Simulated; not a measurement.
Reaction (formal exchange of groups at the Si–N bond): `C/C=N\[SiH3]` + `C=C(F)Cl` → `F/C(Cl)=C\[SiH3]` + `CC=N`

Isolated molecules relaxed with PBE0-D4/def2-TZVP; ΔE leaves out vibrations. CCSD(T)/CBS adds triple-zeta CCSD(T) − MP2 to the extrapolated MP2 energy (def2 sets, frozen cores). Double bonds are as drawn, so ΔE can hold a change between cis and trans. Functionals use def2-TZVPP. One conformer a species, not always the lowest.

`C/C=N\[SiH3]`:

Z-matrix (Å, degrees):
```
C
C 1 1.495
H 1 1.095 2 109.6
H 1 1.095 2 109.6 3 116.4
H 1 1.090 2 112.5 3 -121.8
N 2 1.258 1 128.7 3 121.7
H 2 1.101 1 113.8 3 -58.3
Si 6 1.729 2 132.5 1 0.0
H 8 1.484 6 107.0 2 -121.3
H 8 1.495 6 116.9 2 -0.0
H 8 1.484 6 107.1 2 121.2
```

`C=C(F)Cl`:

Z-matrix (Å, degrees):
```
C
C 1 1.318
H 1 1.081 2 119.5
H 1 1.079 2 120.5 3 -180.0
F 2 1.324 1 122.7 3 -0.0
Cl 2 1.709 1 125.5 3 -180.0
```

`F/C(Cl)=C\[SiH3]`:

Z-matrix (Å, degrees):
```
Si
C 1 1.863
H 1 1.485 2 110.9
H 1 1.485 2 110.9 3 120.9
H 1 1.484 2 107.7 3 -119.5
C 2 1.321 1 122.6 3 -62.2
H 2 1.083 1 120.9 3 117.8
Cl 6 1.709 2 126.5 1 -179.9
F 6 1.327 2 122.4 1 0.1
```

`CC=N`:

```xyz
8

C     0.419   -0.455   -0.538
C    -0.598    0.424    0.112
N    -0.613    0.844    1.303
H     0.859    0.050   -1.403
H     1.216   -0.730    0.156
H    -0.054   -1.367   -0.915
H    -1.429    0.738   -0.530
H     0.201    0.497    1.816
```

(1) Is it downhill or uphill in electronic energy at CCSD(T)/CBS, and by how much? (Best estimate.)

(2) What do these levels give: PBE-D4, PBE0-D4, HF/def2-TZVPP, MP2/def2-TZVPP, CCSD/def2-TZVPP, SCS-MP2/def2-QZVPP? (Best estimate.)

Largest T1 diagnostic among the species: 0.013.

Answers

(1) Computed: Uphill: ΔE = +22.5 kJ/mol.

(2) The calculation gave: PBE-D4 20.4, PBE0-D4 21.7, HF/def2-TZVPP 31.9, MP2/def2-TZVPP 22.1, CCSD/def2-TZVPP 21.9, SCS-MP2/def2-QZVPP 24.5 kJ/mol.

In def2-TZVPP, CCSD(T) changes the Hartree–Fock value by −11.4 kJ/mol (the triples alone add −1.4 kJ/mol) and MP2 changes it by −9.8 kJ/mol.

Wall-clock times of runs on species here (6 to 11 atoms): PBE-D4/def2-TZVPP single point (4 runs), 1.1 to 3.2 s each on 2 to 4 threads; PBE0-D4/def2-TZVPP single point (4 runs), 1.1 to 3.2 s each on 2 to 4 threads; MP2/def2-QZVPP single point (4 runs), 6.5 to 23 s each on 2 to 4 threads; PBE0-D4/def2-TZVP relaxation (4 runs), 20 to 97 s each on 2 to 4 threads; CCSD(T)/def2-TZVPP single point (4 runs), 12 s to 3.3 min each on 2 to 4 threads; PBE0-D4/def2-TZVP vibrational analysis (3 runs), 29 s to 2.7 min each on 2 threads. They ran on Arm Neoverse V2 or Intel Xeon at 2.8 GHz (where recorded). Some hosts were shared with other jobs. The program was a development build.
